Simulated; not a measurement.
Input file:

```yaml
crystal:
  periodic: [false, false, false]
  atoms:
    - { symbol: Zn, position_ang: [-1.015437, -0.166233, -0.406797] }
    - { symbol: Cl, position_ang: [0.84208, -1.014097, 2.356587] }
    - { symbol: O, position_ang: [0.083025, 0.163454, -1.76718] }
    - { symbol: H, position_ang: [0.996382, -0.087033, -1.530376] }
    - { symbol: "N", position_ang: [-2.28912, -0.521172, 0.95908] }
    - { symbol: H, position_ang: [-2.886006, -1.338084, 0.779797] }
    - { symbol: Si, position_ang: [-3.009065, 0.739074, 1.940867] }
    - { symbol: H, position_ang: [-3.554257, 0.158389, 3.222432] }
    - { symbol: H, position_ang: [-1.913117, 1.721525, 2.258119] }
    - { symbol: H, position_ang: [-4.137374, 1.50738, 1.289199] }
    - { symbol: H, position_ang: [-0.490409, -1.098202, 2.178973] }
basis:
  gaussian: { orbitals: def2-SVP }
hamiltonian:
  xc: pbe
  dispersion: d4
relax:
  f_tol: 0.03
  max_steps: 50
output:
  orbitals: {}
```

Launched with:

```bash
$ dft run input.yaml --threads 4 --pin off --max-ram 5120MiB --backend cpu --events-out ev --progress --plain --runs-dir out
```

Hardware: 4 threads of Arm Neoverse V2, with other jobs on the host.

Problem. Roughly how long does this run take, and how much memory?

Solution. 60 s, with a peak of 0.2 GiB, for 38 ionic steps.
